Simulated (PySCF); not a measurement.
## SiGe2H9NO

SiGe2H9NO is a small molecule, neutral, singlet. The structure, one conformer, was relaxed in the gas phase by PBE0-D3(BJ)/def2-SVP. No frequency run checks that it is a minimum.

SMILES: [SiH3]O[N]([GeH3])[GeH3]

Coordinates in Å:
```
Ge1     1.510   -1.316   -0.078
N2      0.263    0.057    0.109
Ge3     0.279    1.223    1.564
O4     -1.062   -0.518    0.010
Si5    -1.691    0.107   -1.434
H6      2.888   -0.641    0.026
H7      1.283   -1.939   -1.463
H8      1.336   -2.383    1.022
H9     -0.769    2.308    1.275
H10    -0.068    0.482    2.871
H11     1.701    1.805    1.620
H12    -3.059   -0.479   -1.544
H13    -1.767    1.594   -1.370
H14    -0.852   -0.314   -2.593
```

Shieldings: GIAO PBE0/pcSseg-1. Shifts are against computed references at the same level: H TMS (σ 31.27 ppm), Si TMS (σ 352.0 ppm). Core levels by delta-SCF with SCAN, pcX-2 on the ionised atom and pcseg-1 elsewhere, spin-free X2C (2p3/2 is the spin-free 2p value less a third of a first-order spin-orbit splitting); from the vacuum level, for chosen atoms.

Problem. Give the NMR and core-level values of the distinct atoms.

Solution. 
```json
{"atoms": "Ge1 Ge3", "bonded to": "1 N + 3 H", "σ (ppm)": "1463.3", "δ (ppm)": "-", "core level (eV)": "-"}
{"atoms": "N2", "bonded to": "2 Ge + 1 O", "σ (ppm)": "128.4", "δ (ppm)": "-", "core level (eV)": "1s 404.94"}
{"atoms": "O4", "bonded to": "1 N + 1 Si", "σ (ppm)": "260.0", "δ (ppm)": "-", "core level (eV)": "1s 538.07"}
{"atoms": "Si5", "bonded to": "1 O + 3 H", "σ (ppm)": "385.0", "δ (ppm)": "-33.0", "core level (eV)": "2p3/2 107.26"}
{"atoms": "H6 H7 H8", "bonded to": "1 Ge", "σ (ppm)": "26.49", "δ (ppm)": "4.78", "core level (eV)": "-"}
{"atoms": "H9 H10 H11", "bonded to": "1 Ge", "σ (ppm)": "26.49", "δ (ppm)": "4.78", "core level (eV)": "-"}
{"atoms": "H12 H13 H14", "bonded to": "1 Si", "σ (ppm)": "26.53", "δ (ppm)": "4.73", "core level (eV)": "-"}
```

Values are those of this one static structure, with the three H of a rotating XH3 group averaged; atoms that internal rotation interchanges would show their mean in an NMR spectrum.

Problem. By CAM-B3LYP/def2-SVPD (TDDFT singlets, Tamm-Dancoff triplets, ionisation by delta-SCF), where does absorption start, and what does vertical ionisation take?

Solution. The lowest singlet lies at 5.74 eV (f 0.006), the strongest of the first 6 at 7.16 eV (f 0.114), the lowest triplet at 5.25 eV; vertical ionisation takes 8.79 eV.

Shieldings and excitations lack spin-orbit coupling, which matters at and next to atoms heavier than Zn.

Run times: 3 timed runs behind this (inputs of 14 atoms) took 28 s to 2.3 min of wall time each, on one thread of Arm Neoverse V1. Among them: PBE0/pcSseg-1 NMR shielding, 28 s; TDDFT CAM-B3LYP/def2-SVPD, 2.3 min. The times give a sense of scale, and aren't a controlled comparison. The hosts were shared with other jobs, which can slow a run.
